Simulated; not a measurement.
The numbers below are computed, except where a source is named.
Ra5+, 83 electrons, occupied as [Hg] 6p3. Level of theory: Dirac Kohn-Sham, BLYP, spin-unpolarised, spherical densities, point nucleus; open shells fill j = l - 1/2 first (a radial shooting solver on a logarithmic mesh with Libxc functionals).

Normalised radial functions P(r) = r R(r) (large component), r in bohr:

```
   r/bohr * 5d3/2, o 6s1/2, + 6p1/2 (the largest magnitude, 1.13, reaches the edge; | marks zero, & curves that meet)
 0.001195                             & o
 0.001607                             & o
 0.002161                             & o
 0.002882                             *+o
 0.003874                             *+ o
 0.005209                             *+ o
 0.007004                             *+ o
 0.009416                             * &
  0.01256                             *o +
  0.01688                             o* +
   0.0227                           o | * +
  0.03052                         o   |  *+
  0.04103                         o   |  + *
  0.05473                          o  +       *
  0.07358                          +  |o        *
  0.09893                        +    |    o    *
    0.133                         +   |    o*
   0.1774                          *  o+
   0.2385                *    o       |      +
   0.3207               *       o     |     +
   0.4311                         +*  |    o
   0.5796                  +          |            o *
   0.7731                      +      |     o                    *
    1.039                 o           |       +                 *
    1.397      o                      |               *   +
    1.879          o                  |     *             +
    2.526                    o        |*          +
    3.369                           o *   +
     4.53                             &+
     6.09                             &
```

5d3/2: eigenvalue -121.46 eV, 2 radial nodes at r = 0.163, 0.454 bohr, <r> = 0.972 bohr, 90 % of the charge inside 1.42 bohr. 6s1/2: eigenvalue -81.275 eV, 5 radial nodes at r = 0.0166, 0.0679, 0.174, 0.387, 0.856 bohr, <r> = 1.60 bohr, 90 % of the charge inside 2.26 bohr. 6p1/2: eigenvalue -65.889 eV, 4 radial nodes at r = 0.0564, 0.166, 0.390, 0.904 bohr, <r> = 1.77 bohr, 90 % of the charge inside 2.51 bohr.

Run time: the run behind this took 0.24 s (wall time) on one thread of Arm Neoverse N1. The host was shared, so the time is rough.
